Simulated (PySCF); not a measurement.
C$_{3}$H$_{3}$N$_{2}$, charge -1, singlet, geometry from GFN2-xTB (a state made from the parent by changing its charge); HF/cc-pVDZ run with PySCF.

Input for PySCF:
```python
from pyscf import gto, scf

mol = gto.Mole()
mol.atom = '''
    C    -0.98064296   -0.44169372    0.33910862
    C    -0.78671266    0.71385808   -0.37846853
    N     0.54588291    0.89431659   -0.58365786
    C     1.07915436   -0.16618464    0.02403332
    N     0.22576324   -1.01314642    0.60084281
    H    -1.90558721   -0.89219903    0.67960034
    H    -1.51764997    1.41936128   -0.75583757
    H     2.15092169   -0.33123172    0.04790212
'''
mol.basis = 'cc-pvdz'
mol.charge = -1
mol.verbose = 4
mol.build()

mf = scf.RHF(mol)
mf.kernel()
```

It wrote (shortened):

```
PySCF version 2.14.0

[INPUT] verbose = 4
[INPUT] num. atoms = 8
[INPUT] num. electrons = 36
[INPUT] charge = -1
[INPUT] spin (= nelec alpha-beta = 2S) = 0
[INPUT] symmetry False subgroup None
[INPUT] Mole.unit = angstrom
[INPUT] Symbol           X                Y                Z      unit          X                Y                Z       unit  Magmom
[INPUT]  1 C     -0.980642960000  -0.441693720000   0.339108620000 AA   -1.853146620383  -0.834680161740   0.640822418279 Bohr   0.0
[INPUT]  2 C     -0.786712660000   0.713858080000  -0.378468530000 AA   -1.486671466128   1.348996263008  -0.715201868467 Bohr   0.0
[INPUT]  3 N      0.545882910000   0.894316590000  -0.583657860000 AA    1.031569195981   1.690013423755  -1.102953505850 Bohr   0.0
[INPUT]  4 C      1.079154360000  -0.166184640000   0.024033320000 AA    2.039306186530  -0.314043455709   0.045416392664 Bohr   0.0
[INPUT]  5 N      0.225763240000  -1.013146420000   0.600842810000 AA    0.426630692594  -1.914569257884   1.135428354814 Bohr   0.0
[INPUT]  6 H     -1.905587210000  -0.892199030000   0.679600340000 AA   -3.601037933374  -1.686011815303   1.284258516761 Bohr   0.0
[INPUT]  7 H     -1.517649970000   1.419361280000  -0.755837570000 AA   -2.867942796254   2.682204091012  -1.428326001957 Bohr   0.0
[INPUT]  8 H      2.150921690000  -0.331231720000   0.047902120000 AA    4.064652909487  -0.625937234569   0.090521887586 Bohr   0.0

nuclear repulsion = 154.73230178466
number of shells = 34
number of NR pGTOs = 151
number of NR cGTOs = 85
basis = cc-pvdz
ecp = {}

******** <class 'pyscf.scf.hf.RHF'> ********
method = RHF
initial guess = minao
damping factor = 0
level_shift factor = 0
DIIS = <class 'pyscf.scf.diis.CDIIS'>
diis_start_cycle = 1
diis_space = 8
diis_damp = 0
SCF conv_tol = 1e-09
SCF conv_tol_grad = None
SCF max_cycles = 50
direct_scf = True
direct_scf_tol = 1e-13
Set gradient conv threshold to 3.16228e-05
Initial guess from minao.
init E= -225.623891487398
  HOMO = -0.182540739024227  LUMO = 0.114690442847039  gap/eV = 8.08807
cycle= 1 E= -224.181721801306  delta_E= 1.44  |g|= 0.449  |ddm|= 2.89
  HOMO = -0.0778092110033293  LUMO = 0.377076313922416  gap/eV = 12.37807
cycle= 2 E= -224.235559898899  delta_E= -0.0538  |g|= 0.206  |ddm|= 0.638
  HOMO = -0.0793789786232035  LUMO = 0.386030357467096  gap/eV = 12.66443
cycle= 3 E= -224.244847671453  delta_E= -0.00929  |g|= 0.0578  |ddm|= 0.192
  HOMO = -0.0824539356476226  LUMO = 0.387267343227144  gap/eV = 12.78177
cycle= 4 E= -224.246088543265  delta_E= -0.00124  |g|= 0.00983  |ddm|= 0.102
  HOMO = -0.0812658300225828  LUMO = 0.387392993498761  gap/eV = 12.75286
cycle= 5 E= -224.246151266094  delta_E= -6.27e-05  |g|= 0.00488  |ddm|= 0.0234
  HOMO = -0.0817559039444919  LUMO = 0.38708956760885  gap/eV = 12.75794
cycle= 6 E= -224.246165434092  delta_E= -1.42e-05  |g|= 0.00254  |ddm|= 0.00753
  HOMO = -0.0817695576941313  LUMO = 0.387202446867817  gap/eV = 12.76138
cycle= 7 E= -224.246171652871  delta_E= -6.22e-06  |g|= 0.000798  |ddm|= 0.0067
  HOMO = -0.08168371976554  LUMO = 0.387204680324548  gap/eV = 12.75910
cycle= 8 E= -224.246172268724  delta_E= -6.16e-07  |g|= 0.000214  |ddm|= 0.00248
  HOMO = -0.0817348300676541  LUMO = 0.387202377833396  gap/eV = 12.76043
cycle= 9 E= -224.246172299203  delta_E= -3.05e-08  |g|= 4.67e-05  |ddm|= 0.000592
  HOMO = -0.0817331523596039  LUMO = 0.387201908590706  gap/eV = 12.76037
cycle= 10 E= -224.246172300572  delta_E= -1.37e-09  |g|= 1.03e-05  |ddm|= 0.000117
  HOMO = -0.0817326365667719  LUMO = 0.38720197443305  gap/eV = 12.76036
cycle= 11 E= -224.24617230064  delta_E= -6.8e-11  |g|= 2.41e-06  |ddm|= 2.41e-05
  HOMO = -0.081732798586557  LUMO = 0.387201883476312  gap/eV = 12.76036
Extra cycle  E= -224.246172300644  delta_E= -3.3e-12  |g|= 9.64e-07  |ddm|= 3.93e-06
converged SCF energy = -224.246172300644
```
